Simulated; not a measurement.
Values are calculated unless marked as measured or tabulated.
V10+, configuration [Ne] 3s2 3p0.75 4s0.25 (fractional occupations, a model configuration).

Level of theory: scalar-relativistic Kohn-Sham, PBEsol, spin-polarised, spherical densities, finite nucleus; open shells are filled with parallel spins first; Fermi nuclear charge, rms radius 3.6002 fm (a radial shooting solver on a logarithmic mesh with Libxc functionals).

Energy parts (eV):
| part | energy |
|---|---|
| total | -24719.708 |
| kinetic | 24964.498 |
| electron-nucleus | -55526.051 |
| Hartree | 6847.572 |
| exchange-correlation | -1005.727 |

Orbitals (lengths in bohr, moments of r in powers of bohr; r(90%) holds 90 % of the orbital's charge):
orbital  occ.  eigenvalue (eV)  r(90%)
1s up       1        -5616.166   0.119
1s down     1        -5615.646   0.119
2s up       1        -846.8525   0.474
2s down     1        -846.3480   0.474
2p up       3        -749.7486   0.444
2p down     3        -749.1010   0.444
3s up       1        -272.7383    1.20
3s down     1        -269.8303    1.20
3p up    0.75        -244.5303    1.23
3p down     0        -241.6698    1.23
3d up       0        -203.2643    1.22
3d down     0        -200.7121    1.22
4s up    0.25        -129.9177    2.32
4s down     0        -127.9722    2.31
4p up       0        -119.4588    2.41
4p down     0        -117.4949    2.40

The highest occupied level is 4s up at -129.92 eV. The configuration is held as typed, so some empty levels lie below it. The spin density at the nucleus is 6.111 e/bohr^3 (1s -0.420, 2s -0.048, 3s 0.073, 4s 6.505). Spin moment in Bohr magnetons: 1. The density falls to 0.001 e/bohr^3 at r = 2.36 bohr. Summed over all electrons, <r^2> = 3.658 bohr^2, which gives a Langevin (diamagnetic) susceptibility term of -2.9 x 10^-6 cm^3/mol.

Cost: the calculation behind this needed 0.16 s (wall time) on one thread (processor not recorded).
